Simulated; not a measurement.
CH₇BN₂OSi (`NC1OB1N[SiH3]`). Total charge 0; spin multiplicity 1.

Z-matrix (Å, degrees):
```
C
O 1 1.594
B 1 1.512 2 50.8
N 1 1.381 2 118.3 3 115.0
H 1 1.086 2 106.9 3 -115.9
N 3 1.401 1 152.9 2 176.2
H 4 1.010 1 115.4 2 75.3
H 4 1.007 1 115.6 2 -57.6
Si 6 1.736 3 125.9 1 4.9
H 6 1.011 3 115.6 1 -176.2
H 9 1.487 6 110.5 3 -124.6
H 9 1.487 6 111.3 3 115.8
H 9 1.481 6 107.1 3 -4.5
```

(1) List the harmonic frequencies (cm⁻¹, unscaled) at PBE0-D4/def2-TZVP. (Estimate.)

(2) Is this a minimum?

(3) Give the ideal-gas thermochemistry at 298.15 K and 1 bar (rigid rotor, harmonic oscillator; point group C1, symmetry number 1).

(4) And at 400, 500, 600, 800 and 1000 K?

## Answers

(1) The program gave: 61, 88, 121, 212, 322, 404, 445, 501, 534, 605, 649, 674, 721, 780, 900, 935, 950, 979, 1021, 1157, 1220, 1239, 1322, 1419, 1667, 1691, 2216, 2222, 2258, 3167, 3563, 3589, 3665.

(2) Yes, all 33 modes are real.

(3) Zero-point energy 247.0 kJ/mol; H(298) − E = 270.3 kJ/mol; entropy 366.0 J/(mol·K), of which translation 166.5, rotation 116.1, vibration 83.4; G(298) − E = 161.2 kJ/mol. Modes under 100 cm⁻¹ are hindered rotations or soft bends, so the harmonic entropy is rough.

(4) 
```
T (K)  H − E (kJ/mol)  S (J/mol/K)  G − E (kJ/mol)
  400           284.5        406.9           121.8
  500           301.0        443.6            79.2
  600           319.5        477.4            33.1
  800           361.2        537.1           -68.5
 1000           407.3        588.4          -181.1
```

Wall-clock times of runs on this molecule (13 atoms): PBE0-D4/def2-TZVP relaxation, 89 s; PBE0-D4/def2-TZVP vibrational analysis, 3.9 min. They ran on 4 threads of Arm Neoverse V2. The hosts were shared with other jobs. The program was a development build.
